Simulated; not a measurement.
Pt, 78 electrons, occupied as [Kr] 4d10 4f14 5s2 5p5 5d9 6s1 5f1 (not the ground configuration).

Calculated with a radial shooting solver on a logarithmic mesh with Libxc functionals: scalar-relativistic Kohn-Sham, LDA (Slater exchange, Perdew-Wang correlation), spin-polarised, spherical densities, point nucleus; open shells are filled with parallel spins first (spin-orbit coupling, left out, can overturn this in heavy ions).

Energy parts (eV):
total: -500717.09
kinetic: 558441.71
electron-nucleus: -1243769.04
Hartree: 193956.03
exchange-correlation: -9345.80

Orbitals (lengths in bohr, moments of r in powers of bohr; r(90%) holds 90 % of the orbital's charge):
1s up: occ. 1; eigenvalue (eV) -78388.96; <r^2> 0.0004064; r(90%) 0.0313; <1/r> 93.95; <r^4> 4.523e-07
1s down: occ. 1; eigenvalue (eV) -78388.80; <r^2> 0.0004064; r(90%) 0.0313; <1/r> 93.95; <r^4> 4.523e-07
2s up: occ. 1; eigenvalue (eV) -13782.46; <r^2> 0.006206; r(90%) 0.112; <1/r> 22.01; <r^4> 0.00006665
2s down: occ. 1; eigenvalue (eV) -13782.29; <r^2> 0.006206; r(90%) 0.112; <1/r> 22.01; <r^4> 0.00006665
2p up: occ. 3; eigenvalue (eV) -11949.78; <r^2> 0.005204; r(90%) 0.106; <1/r> 19.66; <r^4> 0.00005369
2p down: occ. 3; eigenvalue (eV) -11949.60; <r^2> 0.005204; r(90%) 0.106; <1/r> 19.66; <r^4> 0.00005369
3s up: occ. 1; eigenvalue (eV) -3246.565; <r^2> 0.04009; r(90%) 0.275; <1/r> 8.157; <r^4> 0.002420
3s down: occ. 1; eigenvalue (eV) -3246.424; <r^2> 0.04009; r(90%) 0.275; <1/r> 8.157; <r^4> 0.002420
3p up: occ. 3; eigenvalue (eV) -2712.997; <r^2> 0.04110; r(90%) 0.282; <1/r> 7.461; <r^4> 0.002646
3p down: occ. 3; eigenvalue (eV) -2712.845; <r^2> 0.04110; r(90%) 0.282; <1/r> 7.461; <r^4> 0.002646
3d up: occ. 5; eigenvalue (eV) -2133.704; <r^2> 0.03403; r(90%) 0.264; <1/r> 7.030; <r^4> 0.002034
3d down: occ. 5; eigenvalue (eV) -2133.539; <r^2> 0.03403; r(90%) 0.264; <1/r> 7.030; <r^4> 0.002034
4s up: occ. 1; eigenvalue (eV) -706.8229; <r^2> 0.1947; r(90%) 0.596; <1/r> 3.493; <r^4> 0.05480
4s down: occ. 1; eigenvalue (eV) -706.5654; <r^2> 0.1946; r(90%) 0.596; <1/r> 3.493; <r^4> 0.05477
4p up: occ. 3; eigenvalue (eV) -531.8045; <r^2> 0.2223; r(90%) 0.642; <1/r> 3.157; <r^4> 0.07329
4p down: occ. 3; eigenvalue (eV) -531.5286; <r^2> 0.2222; r(90%) 0.642; <1/r> 3.158; <r^4> 0.07318
4d up: occ. 5; eigenvalue (eV) -319.3096; <r^2> 0.2538; r(90%) 0.700; <1/r> 2.826; <r^4> 0.1025
4d down: occ. 5; eigenvalue (eV) -318.9825; <r^2> 0.2535; r(90%) 0.699; <1/r> 2.827; <r^4> 0.1022
4f up: occ. 7; eigenvalue (eV) -83.0011; <r^2> 0.3237; r(90%) 0.832; <1/r> 2.391; <r^4> 0.2190
4f down: occ. 7; eigenvalue (eV) -82.5537; <r^2> 0.3219; r(90%) 0.829; <1/r> 2.395; <r^4> 0.2159
5s up: occ. 1; eigenvalue (eV) -114.3484; <r^2> 1.007; r(90%) 1.35; <1/r> 1.428; <r^4> 1.475
5s down: occ. 1; eigenvalue (eV) -112.9554; <r^2> 1.005; r(90%) 1.35; <1/r> 1.430; <r^4> 1.471
5p up: occ. 3; eigenvalue (eV) -68.0102; <r^2> 1.352; r(90%) 1.59; <1/r> 1.214; <r^4> 2.771
5p down: occ. 2; eigenvalue (eV) -66.5254; <r^2> 1.352; r(90%) 1.59; <1/r> 1.214; <r^4> 2.774
5d up: occ. 5; eigenvalue (eV) -16.5299; <r^2> 2.877; r(90%) 2.42; <1/r> 0.8417; <r^4> 15.18
5d down: occ. 4; eigenvalue (eV) -15.1065; <r^2> 2.927; r(90%) 2.44; <1/r> 0.8373; <r^4> 15.97
5f up: occ. 1; eigenvalue (eV) -0.4646; <r^2> 314.9; r(90%) 23.6; <1/r> 0.06472; <r^4> 134500
5f down: occ. 0; eigenvalue (eV) -0.3396; <r^2> 356.1; r(90%) 25.2; <1/r> 0.06130; <r^4> 175000
6s up: occ. 1; eigenvalue (eV) -13.2161; <r^2> 7.492; r(90%) 3.76; <1/r> 0.4919; <r^4> 85.95
6s down: occ. 0; eigenvalue (eV) -12.1619; <r^2> 7.738; r(90%) 3.83; <1/r> 0.4851; <r^4> 92.96
6p up: occ. 0; eigenvalue (eV) -6.1661; <r^2> 13.52; r(90%) 5.11; <1/r> 0.3637; <r^4> 296.3
6p down: occ. 0; eigenvalue (eV) -5.4064; <r^2> 14.70; r(90%) 5.36; <1/r> 0.3501; <r^4> 358.4
7s up: occ. 0; eigenvalue (eV) -2.2133; <r^2> 68.57; r(90%) 11.6; <1/r> 0.1629; <r^4> 7387
7s down: occ. 0; eigenvalue (eV) -2.0196; <r^2> 71.22; r(90%) 11.7; <1/r> 0.1592; <r^4> 7913

The highest occupied level is 5f up at -0.465 eV. The configuration is held as typed, so some empty levels lie below it. Spin moment in Bohr magnetons: 4. The density falls to 0.001 e/bohr^3 at r = 3.99 bohr. Summed over all electrons, <r^2> = 366.7 bohr^2, which gives a Langevin (diamagnetic) susceptibility term of -290 x 10^-6 cm^3/mol.

Run on one thread of a shared host, so times are rough (Arm Neoverse N1): 0.48 s of CPU time, 0.48 s wall, 16 iterations on 2728 mesh points.
